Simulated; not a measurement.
All-electron atom: Sg VII in [Rn] 5f14 (the NIST ground configuration).

All-electron calculation, Dirac Kohn-Sham, BLYP, spin-unpolarised, spherical densities, point nucleus. Program: a radial shooting solver on a logarithmic mesh with Libxc functionals.

Energy parts (Ry):
| part | energy |
|---|---|
| total | -81645.8583 |
| kinetic | 111702.0239 |
| electron-nucleus | -221192.5192 |
| Hartree | 29104.3606 |
| exchange-correlation | -1259.7237 |

Orbitals (lengths in bohr, moments of r in powers of bohr; r(max) is where P^2 peaks):
orbital,occ.,eigenvalue (Ry),r(max),<1/r>,<r^2>,<r>
1s1/2,2,-12202.46,0.006024,165.8,0.0001687,0.01081
2s1/2,2,-2418.732,0.03827,43.45,0.002426,0.04451
2p1/2,2,-2339.860,0.02593,43.15,0.001610,0.03519
2p3/2,4,-1752.000,0.03693,26.91,0.002764,0.04757
3s1/2,2,-640.7751,0.1094,15.37,0.01591,0.1172
3p1/2,2,-605.5470,0.1004,15.21,0.01408,0.1092
3p3/2,4,-465.1405,0.1218,10.88,0.02008,0.1313
3d3/2,4,-413.8329,0.09254,10.78,0.01479,0.1122
3d5/2,6,-388.3426,0.09793,10.07,0.01633,0.1184
4s1/2,2,-180.3819,0.2425,6.554,0.07200,0.2521
4p1/2,2,-164.0062,0.2376,6.417,0.07065,0.2487
4p3/2,4,-124.9065,0.2774,4.943,0.09546,0.2898
4d3/2,4,-100.3867,0.2636,4.773,0.09165,0.2821
4d5/2,6,-93.75155,0.2742,4.521,0.09891,0.2934
4f5/2,6,-61.46394,0.2262,4.297,0.08679,0.2738
4f7/2,8,-59.56004,0.2307,4.203,0.09004,0.2791
5s1/2,2,-47.57955,0.4876,3.000,0.2858,0.5052
5p1/2,2,-40.62366,0.4955,2.877,0.3013,0.5177
5p3/2,4,-29.95198,0.5726,2.305,0.4067,0.6018
5d3/2,4,-20.10664,0.5984,2.092,0.4748,0.6468
5d5/2,6,-18.56292,0.6214,1.987,0.5152,0.6738
5f5/2,6,-7.34679,0.6971,1.553,0.8338,0.8419
5f7/2,8,-7.07042,0.7116,1.512,0.8773,0.8633
6s1/2,2,-11.68526,0.9962,1.285,1.277,1.071
6p1/2,2,-9.41608,1.062,1.169,1.504,1.160
6p3/2,4,-7.44119,1.258,0.9415,2.119,1.379

The highest occupied level is 5f7/2 at -96.198 eV. Summed over all electrons, <r^2> = 37.04 bohr^2, which gives a Langevin (diamagnetic) susceptibility term of -29.3 x 10^-6 cm^3/mol. For comparison, the ionisation energy in NIST's Atomic Spectra Database is 109 eV (theoretical). In exact Kohn-Sham theory the highest level is minus the ionisation energy, but local and semilocal functionals leave it too shallow, through self-interaction and a potential that decays too fast; potentials with the right tail come closer.

Cost: the calculation behind this took 0.21 s of wall time on one thread (processor not recorded).
